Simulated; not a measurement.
The numbers below are computed, except where a source is named.
Neutral darmstadtium, 110 electrons, occupied as [Rn] 5f14 6d8.5 7s0.5 7p1 (fractional occupations, a model configuration). Code: a radial shooting solver on a logarithmic mesh with Libxc functionals. Model: scalar-relativistic Kohn-Sham, r2SCAN, spin-polarised, spherical densities, finite nucleus; open shells are filled with parallel spins first (spin-orbit coupling, left out, can overturn this in heavy ions); meta-GGA in the generalised Kohn-Sham scheme; Fermi nuclear charge, rms radius 6.05 fm (estimated from 0.836 A^(1/3) + 0.57 fm).

Radial electron density D(r) = 4 pi r^2 rho(r):

r (bohr),D(r) (e/bohr),spin D(r)
0.001226,74.17,0.00130
0.001715,99.63,0.00166
0.002381,127.0,0.00196
0.003305,152.5,0.00205
0.004588,169.3,0.00180
0.00637,170.6,0.00115
0.008842,157.0,0.000502
0.01227,144.6,0.000932
0.01718,160.3,0.00386
0.02384,205.4,0.00933
0.0331,229.0,0.0175
0.04595,196.7,0.0346
0.06379,186.3,0.0588
0.08855,226.8,0.0405
0.1229,188.4,-0.00646
0.172,156.6,0.0748
0.2388,171.9,0.0736
0.3315,93.21,0.0259
0.4601,70.92,0.208
0.6388,60.72,0.0648
0.8867,32.24,0.203
1.231,17.90,0.830
1.723,8.362,1.16
2.391,3.242,0.918
3.319,1.060,0.522
4.608,0.3164,0.245
6.397,0.08735,0.0832
8.88,0.01468,0.0146
12.33,0.0009822,0.000982

D(r) has 5 maxima, at r = 0.00556, 0.0321, 0.0929, 0.219, 0.507 bohr, and minima at 0.0127, 0.0570, 0.159, 0.418 bohr, inside which lie 1.78, 10.56, 30.27, 62.66 electrons.

The calculation behind this needed 0.43 s of wall time on one thread (processor not recorded).
